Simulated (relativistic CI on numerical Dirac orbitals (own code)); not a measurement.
**Calculated levels, Mt34+**

Computed by Dirac-Coulomb-Breit CI, orbitals from a KLI potential per configuration, a model potential for QED, unscaled Slater integrals (own radial code, finite nucleus).

CI space (outside the closed core [Kr] 4d10): 4f¹⁴5s²5p⁶5d⁷, 4f¹⁴5s²5p⁶5d⁶5f, 4f¹⁴5s²5p⁵5d⁸, 4f¹⁴5s²5p⁶5d⁶6s, 4f¹⁴5s²5p⁶5d⁶5g, 4f¹⁴5s²5p⁵5d⁷5f, 4f¹⁴5s5p⁶5d⁸, 4f¹⁴5s²5p⁶5d⁵5f6s, 4f¹⁴5s²5p⁶5d⁶6p, 4f¹⁴5s²5p⁵5d⁷5g, 4f¹⁴5s5p⁶5d⁷5f, 4f¹⁴5s²5p⁶5d⁵6s6p, 4f¹⁴5s²5p⁶5d⁶6d, 4f¹⁴5s²5p⁵5d⁷6s, 4f¹⁴5s²5p⁶5d⁶7s, 4f¹⁴5s5p⁶5d⁷6s, 4f¹³5s²5p⁶5d⁸, 4f¹⁴5s²5p⁶5d⁵6s², 4f¹⁴5s²5p⁶5d⁴5f6s², 4f¹⁴5s²5p⁶5d⁴5g6s², 4f¹⁴5s²5p⁵5d⁵5f6s², 4f¹⁴5p⁶5d⁹, 4f¹⁴5p⁵5d¹⁰, 4f¹⁴5p⁵5d⁹5f. Double excitations out of closed p, d and f shells are left out; levels of such configurations are missing from the list, as are those of other unlisted configurations, and high levels can miss mixing partners. These lack a partner that the ground configuration has and come out too high: 4f¹⁴5s²5p⁵5d⁷5g, 4f¹⁴5s²5p⁵5d⁷6s, 4f¹³5s²5p⁶5d⁸.

The lowest level is 4f¹⁴5s²5p⁶5d⁷ ⁴F9/2, with 55 % of that term; Hund's rules for 4f¹⁴5s²5p⁶5d⁷ give ⁴F with J = 9/2, in agreement.

| No. | Configuration | Term | J | E (cm⁻¹) | % | Next component (%) | Landé g | jj configuration (%) |
| --- | --- | --- | --- | --- | --- | --- | --- | --- |
| 1 | 4f¹⁴5s²5p⁶5d⁷ | ⁴F | 9/2 | 0 | 55 | 38 ²G | 1.217 | 5d5/2^3 (99) |
| 2 | 4f¹⁴5s²5p⁶5d⁷ | ²P | 3/2 | 32385 | 49 | 28 ²D | 1.211 | 5d5/2^3 (99) |
| 3 | 4f¹⁴5s²5p⁶5d⁷ | ²D | 5/2 | 55622 | 50 | 23 ⁴P | 1.217 | 5d5/2^3 (98) |
| 4 | 4f¹⁴5s²5p⁶5d⁷ | ⁴F | 7/2 | 249806 | 83 | 15 ²G | 1.180 | 5d3/2^3 5d5/2^4 (99) |
| 5 | 4f¹⁴5s²5p⁶5d⁷ | ⁴F | 9/2 | 267566 | 38 | 37 ²H | 1.118 | 5d3/2^3 5d5/2^4 (99) |
| 6 | 4f¹⁴5s²5p⁶5d⁷ | ⁴P | 3/2 | 275503 | 37 | 31 ²D | 1.048 | 5d3/2^3 5d5/2^4 (99) |
| 7 | 4f¹⁴5s²5p⁶5d⁷ | ⁴P | 5/2 | 279313 | 57 | 20 ⁴F | 1.379 | 5d3/2^3 5d5/2^4 (98) |
| 8 | 4f¹⁴5s²5p⁶5d⁷ | ⁴P | 1/2 | 284348 | 50 | 50 ²P | 1.664 | 5d3/2^3 5d5/2^4 (99) |
| 9 | 4f¹⁴5s²5p⁶5d⁷ | ²H | 11/2 | 289291 | 99 | 1 4f¹⁴5s²5p⁵5d⁷5f ²H | 1.087 | 5d3/2^3 5d5/2^4 (99) |
| 10 | 4f¹⁴5s²5p⁶5d⁷ | ²F | 7/2 | 307163 | 58 | 38 ²G | 1.044 | 5d3/2^3 5d5/2^4 (98) |
| 11 | 4f¹⁴5s²5p⁶5d⁷ | ²F | 5/2 | 315271 | 57 | 34 ²D | 1.016 | 5d3/2^3 5d5/2^4 (98) |
| 12 | 4f¹⁴5s²5p⁶5d⁷ | ²D | 3/2 | 367813 | 88 | 6 ²P | 0.810 | 5d3/2^3 5d5/2^4 (98) |
| 13 | 4f¹⁴5s²5p⁶5d⁷ | ⁴F | 5/2 | 519896 | 66 | 29 ²D | 1.089 | 5d3/2^2 5d5/2^5 (99) |
| 14 | 4f¹⁴5s²5p⁶5d⁷ | ⁴P | 3/2 | 529023 | 37 | 35 ⁴F | 1.145 | 5d3/2^2 5d5/2^5 (99) |
| 15 | 4f¹⁴5s²5p⁶5d⁷ | ²H | 9/2 | 543606 | 56 | 38 ²G | 1.008 | 5d3/2^2 5d5/2^5 (99) |
| 16 | 4f¹⁴5s²5p⁶5d⁷ | ²P | 1/2 | 544607 | 50 | 50 ⁴P | 1.665 | 5d3/2^2 5d5/2^5 (99) |
| 17 | 4f¹⁴5s²5p⁶5d⁷ | ²G | 7/2 | 549779 | 46 | 39 ²F | 1.035 | 5d3/2^2 5d5/2^5 (98) |
| 18 | 4f¹⁴5s²5p⁶5d⁷ | ²D | 5/2 | 613761 | 66 | 22 ²F | 1.169 | 5d3/2^2 5d5/2^5 (98) |
| 19 | 4f¹⁴5s²5p⁶5d⁷ | ²D | 3/2 | 810102 | 51 | 27 ⁴F | 0.833 | 5d3/2 5d5/2^6 (99) |
| 20 | 4f¹⁴5s²5p⁵5d⁸ | ⁴G° | 11/2 | 1526700 | 84 | 11 ²H° | 1.247 | 5p3/2^3 5d5/2^4 (93) |
| 21 | 4f¹⁴5s²5p⁵5d⁸ | ⁴F° | 9/2 | 1526725 | 24 | 15 ²G° | 1.184 | 5d5/2^2 5f5/2 (52) |
| 22 | 4f¹⁴5s²5p⁵5d⁸ | ²D° | 5/2 | 1536172 | 46 | 15 ²F° | 1.178 | 5p3/2^3 5d5/2^4 (82) |
| 23 | 4f¹⁴5s²5p⁶5d⁶5f | ⁴F° | 7/2 | 1540478 | 15 | 14 ²F° | 1.208 | 5d5/2^2 5f5/2 (75) |
| 24 | 4f¹⁴5s²5p⁵5d⁸ | ²P° | 1/2 | 1544691 | 32 | 18 ²S° | 0.973 | 5p3/2^3 5d5/2^4 (59) |
| 25 | 4f¹⁴5s²5p⁵5d⁸ | ²F° | 7/2 | 1554291 | 47 | 37 ⁴D° | 1.236 | 5p3/2^3 5d5/2^4 (89) |
| 26 | 4f¹⁴5s²5p⁶5d⁶5f | ⁴H° | 11/2 | 1554328 | 22 | 19 ⁴G° | 1.142 | 5d5/2^2 5f5/2 (90) |
| 27 | 4f¹⁴5s²5p⁵5d⁸ | ⁴F° | 9/2 | 1554345 | 21 | 14 4f¹⁴5s²5p⁶5d⁶5f ²H° | 1.120 | 5d5/2^2 5f5/2 (45) |
| 28 | 4f¹⁴5s²5p⁶5d⁶5f | ⁴D° | 3/2 | 1561229 | 18 | 15 ²D° | 1.094 | 5d5/2^2 5f5/2 (69) |
| 29 | 4f¹⁴5s²5p⁶5d⁶5f | ⁴D° | 5/2 | 1564388 | 19 | 16 ⁴F° | 1.255 | 5d5/2^2 5f5/2 (82) |
| 30 | 4f¹⁴5s²5p⁶5d⁶5f | ⁴D° | 3/2 | 1569909 | 20 | 17 ⁴P° | 1.425 | 5d5/2^2 5f5/2 (92) |

Energies count from the lowest computed level; ° marks odd parity. Filled j subshells are mostly left out of the jj labels.

The mean weight of the leading LS term, summed over parents, in these 30 levels is 48 %, and that of the leading jj configuration (from the same eigenvectors) 90 %, so jj coupling describes them better and the LS labels are nominal.

At this charge energies of transitions that change n are usually good to better than 1 %, and those within a shell (Δn = 0) to a few per cent. Terms inside the open d or f shell come out 10 to 20 % too wide with unscaled integrals.

LS names give the leading component of a level, which can be under half, so a name can repeat, a term be missing and a line seem to break the LS rules.

The calculation behind this took 13 s of wall time on one thread of Intel Xeon Platinum 8488C (Sapphire Rapids). The host was shared, so the time is rough.
